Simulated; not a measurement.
Start from `C=N[SiH2][SiH2]O` and change one atom or group to get `O[SiH2][SiH2][SnH3]`.

PBE0-D4/def2-TZVP geometries, multiplicity 1. Each molecule was computed in one conformer, which needn't be the lowest.

Elements past krypton have def2 core potentials.

```csv
property,`C=N[SiH2][SiH2]O`
HOMO energy (B3LYP/def2-TZVPP) / eV,-7.30
HOMO–LUMO gap (PBE/def2-TZVPP) / eV,3.75
LUMO energy (PBE/def2-TZVPP) / eV,-2.37
size of the dipole moment (B3LYP/def2-TZVPP) / D,2.58
size of the dipole moment (PBE/def2-TZVPP) / D,2.36
HOMO–LUMO gap (PBE0/def2-TZVPP) / eV,6.22
```

**Question.** Give the same properties after the change, and the shifts. (An estimate is asked.)

**Answer.** Computed: 
| property | `O[SiH2][SiH2][SnH3]` | shift |
| --- | --- | --- |
| HOMO energy (B3LYP/def2-TZVPP) / eV | -7.44 | -0.14 |
| HOMO–LUMO gap (PBE/def2-TZVPP) / eV | 4.96 | 1.21 |
| LUMO energy (PBE/def2-TZVPP) / eV | -1.59 | 0.78 |
| size of the dipole moment (B3LYP/def2-TZVPP) / D | 0.97 | -1.61 |
| size of the dipole moment (PBE/def2-TZVPP) / D | 0.92 | -1.44 |
| HOMO–LUMO gap (PBE0/def2-TZVPP) / eV | 6.86 | 0.64 |

With PBE0 the HOMO falls by 0.12 eV and the LUMO rises by 0.51 eV, so the gap widens by about 0.63 eV. PBE moves the HOMO by -0.44 eV and ωB97M-V by 0.24 eV. Dipoles are sizes alone; their direction can turn.

B3LYP here is the variant with VWN-RPA as its local correlation; programs differ in this.

Positive LUMOs are unbound, so they and the gaps depend on the basis.

Wall-clock times of runs on species here (12 atoms): PBE0-D4/def2-TZVPP single point (2 runs), 2.3 to 3.6 s each; B97M-V/def2-TZVPP single point (2 runs), 5.5 to 11 s each; wB97M-V/def2-TZVPP single point (2 runs), 7.5 to 13 s each; PBE0-D4/def2-TZVP relaxation (2 runs), 17 to 84 s each; PBE0-D4/def2-TZVP vibrational analysis (2 runs), 1.8 to 3 min each. They ran on 4 threads of Arm Neoverse V1 or Intel Xeon 6975P-C. The hosts were shared with other jobs. The program was a development build.
